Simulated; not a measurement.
The numbers below are computed, except where a source is named.
All-electron atom: Cr2+ in [Ar] 3d4.

Level of theory: non-relativistic Kohn-Sham, Wu-Cohen GGA, spin-polarised, spherical densities, point nucleus; open shells are filled with parallel spins first (a radial shooting solver on a logarithmic mesh with Libxc functionals).

Energy parts (Ry):
total: -2085.90345
kinetic: 2084.22059
electron-nucleus: -4924.47781
Hartree: 849.44243
exchange-correlation: -95.08865

Orbitals (lengths in bohr, moments of r in powers of bohr; <r^-3> diverges for s and p1/2; r(90%) holds 90 % of the orbital's charge):
orbital  occ.  eigenvalue (Ry)  r(90%)       <r^4>     <r^2>  <r^-3>
1s down     1        -430.1699   0.114  0.00007816  0.005531       -
1s up       1        -430.1685   0.114  0.00007817  0.005531       -
2s up       1        -49.90752   0.460     0.01884    0.1038       -
2s down     1        -49.78721   0.459     0.01870    0.1034       -
2p up       3        -42.65760   0.429     0.01441   0.08399   350.4
2p down     3        -42.56633   0.428     0.01427   0.08363   351.5
3s up       1         -6.97699    1.36       1.451    0.9467       -
3s down     1         -6.67480    1.36       1.468    0.9508       -
3p up       3         -4.96023    1.48       2.038     1.081   42.32
3p down     3         -4.66196    1.48       2.089     1.091   41.91
3d up       4         -1.78805    2.05       8.083     1.850   3.518
3d down     0         -1.50667    2.15       9.939     2.010   3.390

The highest occupied level is 3d up at -24.328 eV. For comparison, the ionisation energy in NIST's Atomic Spectra Database is 30.96 eV (measured). In exact Kohn-Sham theory the highest level is minus the ionisation energy, but local and semilocal functionals leave it too shallow, through self-interaction and a potential that decays too fast; potentials with the right tail come closer.

The calculation behind this took 0.13 s of wall time on one thread (processor not recorded).
